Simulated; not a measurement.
Consider the formal exchange of groups at a C–B bond: `C=C(Br)BC` + SiH₄ → `C=C([SiH3])Br` + `BC`.

Gas-phase electronic energies from the program, PBE0-D4/def2-TZVP geometries. CBS: MP2 limit from def2 TZ/QZ plus the TZ coupled-cluster correction, frozen cores. This one scheme is used for every species. Functionals use def2-TZVPP. B3LYP here is the variant with VWN-RPA as its local correlation; programs differ in this. For Br outer-core shells are correlated without core-valence functions, which leaves a few kJ/mol of doubt a bond. Scalar relativity is left out up to krypton. Each species was taken in one conformer, which may not be the lowest.

**Question.** Is it downhill or uphill in electronic energy at CCSD(T)/CBS, and by how much? (Estimate.)

**Answer.** Computed: Uphill: ΔE = +8.3 kcal/mol.

**Question.** What do these levels give: PBE0-D4, ωB97X-V, B3LYP, CCSD(T)/def2-TZVPP, HF/CBS(def2), CCSD/CBS(def2)? (An estimate is asked.)

**Answer.** The program gave: PBE0-D4 9.1, ωB97X-V 8.4, B3LYP 8.7, CCSD(T)/def2-TZVPP 8.7, HF/CBS(def2) 7.4, CCSD/CBS(def2) 7.9 kcal/mol.

Largest T1 diagnostic among the species: 0.011.

In def2-TZVPP, CCSD(T) changes the Hartree–Fock value by +1.1 kcal/mol (the triples alone add +0.3 kcal/mol) and MP2 changes it by +0.8 kcal/mol.

Wall times of runs on species here (5 to 11 atoms): PBE0-D4/def2-TZVPP single point (4 runs), 0.45 to 2.6 s each; CCSD(T)/def2-TZVPP single point (4 runs), 1 s to 2.4 min each. They ran on 2 to 4 threads of Arm Neoverse V1 or virtual AMD Turin (where recorded). Some hosts were shared, and the program was a development build.
